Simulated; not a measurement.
Species: Tl III. Configuration: [Kr] 4d10 4f14 5s2 5p4 5d10 6s1 5f2 (not the ground configuration). Method: scalar-relativistic Kohn-Sham, BLYP, spin-polarised, spherical densities, point nucleus; open shells are filled with parallel spins first (spin-orbit coupling, left out, can overturn this in heavy ions); computed with a radial shooting solver on a logarithmic mesh with Libxc functionals.

Unscreened Slater integrals over Kohn-Sham orbitals (eV). They are taken over the spin-up orbitals.

F0(5f,5f): 6.4676
F2(5f,5f): 3.1449
F4(5f,5f): 1.9940
F6(5f,5f): 1.4412
F0(5f,6s): 8.0549
G3(5f,6s): 2.1752
F0(5f,5d): 8.6191
F2(5f,5d): 2.2684
F4(5f,5d): 1.1269
G1(5f,5d): 1.7777
G3(5f,5d): 1.0532
G5(5f,5d): 0.73382
F0(5f,5p): 8.7500
F2(5f,5p): 1.6779
G2(5f,5p): 0.67472
G4(5f,5p): 0.45132
F0(6s,6s): 11.816
F0(6s,5d): 13.861
G2(6s,5d): 2.9185
F0(6s,5p): 14.444
G1(6s,5p): 1.1950
F0(5d,5d): 19.424
F2(5d,5d): 10.230
F4(5d,5d): 6.8639
F0(5d,5p): 21.568
F2(5d,5p): 10.988
G1(5d,5p): 13.420
G3(5d,5p): 8.3800
F0(5p,5p): 24.792
F2(5p,5p): 13.402

Derived for the open shells (J is the average intra-shell exchange parameter used in DFT+U). 5p: J = F2/5 = 2.680 eV. 5f: F4/F2 = 0.634, F6/F2 = 0.458, J = (286 F2 + 195 F4 + 250 F6)/6435 = 0.2562 eV.

Time and hardware: the calculation behind this took 0.61 s on one thread (processor not recorded).
